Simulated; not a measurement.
Computed with an electronic-structure code on PBE0-D4/def2-TZVP structures; ΔE is electronic, products minus reactants. CCSD(T)/CBS adds triple-zeta CCSD(T) − MP2 to the extrapolated MP2 energy (def2 sets, frozen cores). This one scheme is used for every species. Double bonds are as drawn, so ΔE can hold a change between cis and trans. Functionals use def2-TZVPP. B3LYP here is the variant with VWN-RPA as its local correlation; programs differ in this. One conformer a species, not always the lowest.

`N/C(O)=N\[SiH3]` + H–F → `O/C(F)=N/[SiH3]` + NH₃  (substitution at a C–N bond)

```json
{"level": "r2SCAN", "ΔE (kcal/mol)": "7.9"}
{"level": "B3LYP", "ΔE (kcal/mol)": "7.2"}
{"level": "HF/def2-QZVPP", "ΔE (kcal/mol)": "6.8"}
{"level": "MP2/def2-QZVPP", "ΔE (kcal/mol)": "11.6"}
```

(1) What does CCSD(T)/CBS give? (An estimate is asked.)

Largest T1 diagnostic among the species: 0.013.

Answers

(1) The program gave: +10.4 kcal/mol. The listed levels differ from it by -2.5, -3.2, -3.6, 1.2 kcal/mol.

From PBE to PBE0 (25 % exact exchange), in def2-TZVPP and without D4, ΔE moves by +1.1 kcal/mol. The D4 term adds +1.7 kcal/mol with B3LYP and +0.9 kcal/mol with PBE0; it sums over pairs of atoms, weighted by their polarisabilities, and B3LYP, whose exchange is more repulsive, gets the larger term.

CCSD(T)/CBS has its own doubt, a few kJ/mol and more with outer-core shells, so smaller differences from it don't rank the levels.

Wall-clock times of runs on species here (2 to 11 atoms): PBE0-D4/def2-TZVPP single point (4 runs), 0.15 to 3.1 s each; CCSD(T)/def2-TZVPP single point (4 runs), 0.25 s to 2.6 min each. They ran on 2 to 4 threads of various AMD EPYC and Arm Neoverse processors (where recorded). Some hosts were shared, so the times are rough. The program was a development build.
